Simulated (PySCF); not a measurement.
## A survey of 19F NMR shifts

Level of theory: GFN2-xTB structure, PBE0/pcSseg-1 with gauge-including orbitals, in PySCF 2.14.0 with density-fitted response routines (non-relativistic, no solvent, equivalent nuclei averaged, a single conformation).

Shieldings were converted by a linear fit to measured shifts: 19F (scatter 6.0 ppm rms, 7.0 ppm with the 5 outliers that the fit left out vs CFCl3, solution or neat liquid, with a term for F on sp3 carbon). Occasional misses reach two or three times the rms, and more in compound classes unlike the fitted ones.

Question: Match the shifts -64.2, -73.9, -86.4, -120.5, -169.0 ppm to `Cc1c(F)[pH]c([SiH3])c1C`, `Fc1cccpc1`, `C#C[SiH2]C(=O)C(F)(F)F`, `O=C1C=C(C(F)(F)F)C(=O)O1`, `C#CC[C@](F)(C#CC)[SiH2]C`.

Answer: -64.2: O=C1C=C(C(F)(F)F)C(=O)O1 (fluorine of a CF3 group); -73.9: C#C[SiH2]C(=O)C(F)(F)F (fluorine of a CF3 group); -86.4: Fc1cccpc1 (aryl fluorine); -120.5: Cc1c(F)[pH]c([SiH3])c1C (fluorine on an unsaturated ring); -169.0: C#CC[C@](F)(C#CC)[SiH2]C (fluorine on an sp3 carbon).

Run times: 5 timed runs behind this (PBE0/pcSseg-1 NMR shielding; inputs of 11 to 21 atoms) took 46 s to 2.1 min of wall time each (median 95 s), on one thread of Arm Neoverse N1 or Intel Xeon at 2.5 GHz (where recorded). Some hosts were shared with other jobs, which can slow a run.
